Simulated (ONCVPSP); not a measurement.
# Building the ONCV potential for Cu (Z = 29) (LDA (Perdew-Wang 92), scalar-relativistic).

ONCVPSP 4.0.1 input, shortened (lines: element, Z, core and valence counts, functional; n l f; lmax; l rc ep ncon nbas qcut; lloc lpopt rc5 dvloc0; l nproj debl; icmod fcfact rcfact), LDA (Perdew-Wang 92), scalar-relativistic:

```
  Cu 29.00    3    4  -001012      upf
    1    0    2.00
    2    0    2.00
    2    1    6.00
    3    0    2.00
    3    1    6.00
    3    2   10.00
    4    0    1.00
    2
    0    1.15    0.00    4    8    8.90
    1    0.95    0.00    4    8   16.90
    2    1.40    0.00    3    8   12.90
    4    3    0.90    2.00
    0    2    3.80
    1    2    1.60
    2    2    1.90
    3    4.50    1.00
```

In the p channel the program set the typed energies aside and used -2.647, 0.250 Ha.

All-electron outer shells of the reference configuration (LDA (PZ), scalar-relativistic, ld1.x):

```json
{"shell": "2p", "level (eV)": "-916.44", "outermost node (bohr)": "–", "outermost maximum (bohr)": "0.16"}
{"shell": "3s", "level (eV)": "-114.15", "outermost node (bohr)": "0.29", "outermost maximum (bohr)": "0.61"}
{"shell": "3p", "level (eV)": "-72.03", "outermost node (bohr)": "0.26", "outermost maximum (bohr)": "0.62"}
{"shell": "3d", "level (eV)": "-5.32", "outermost node (bohr)": "–", "outermost maximum (bohr)": "0.60"}
{"shell": "4s", "level (eV)": "-4.87", "outermost node (bohr)": "0.89", "outermost maximum (bohr)": "2.24"}
```

Results:

```
Cutoffs needed             : 60 Ha and 87 Ha (the cutoffs (Ha) at which the residual kinetic energy of the hardest occupied pseudo-wave falls to 1 and 0.1 mHa per electron)
Ghost test                 : no bound ghost flagged; no localised positive-energy state flagged
Configuration tests        : 1 of 4 tests not solved or not reliable
rms error of d²Exc/dni dnj : 2.93 mHa without and 1.41 mHa with the model core
```

Generation and tests took about 3.1 s on one core of a shared server CPU.
